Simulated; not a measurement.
Correlation energies from several functionals, in hartree. Species: Lu3+ [Xe] 4f14; Mn [Ar] 3d5 4s2; Re [Xe] 4f14 5d5 6s2. Calculated with a radial shooting solver on a logarithmic mesh with Libxc functionals: non-relativistic Kohn-Sham, exchange-only B88, spin-polarised, spherical densities, point nucleus. Every spin shell is full or empty, so the densities are truly spherical. Functionals are evaluated on that one density, not self-consistently.

[
 {"functional": "PW92", "Lu3+": "-7.1106", "Mn": "-2.0501", "Re": "-7.6632"},
 {"functional": "PZ", "Lu3+": "-7.1144", "Mn": "-2.0393", "Re": "-7.6630"},
 {"functional": "Wigner", "Lu3+": "-3.7000", "Mn": "-1.2107", "Re": "-3.9428"},
 {"functional": "Chachiyo", "Lu3+": "-7.0309", "Mn": "-2.0098", "Re": "-7.5729"},
 {"functional": "LYP", "Lu3+": "-3.7128", "Mn": "-1.0830", "Re": "-3.9884"},
 {"functional": "P86", "Lu3+": "-4.6434", "Mn": "-1.1893", "Re": "-5.0356"},
 {"functional": "OP (B88)", "Lu3+": "-3.6433", "Mn": "-1.0348", "Re": "-3.8954"},
 {"functional": "SCAN", "Lu3+": "-4.1780", "Mn": "-1.0566", "Re": "-4.5347"}
]

Cost: 3 timed runs behind this took 0.15 to 0.26 s of wall time each, on one thread (processor not recorded).
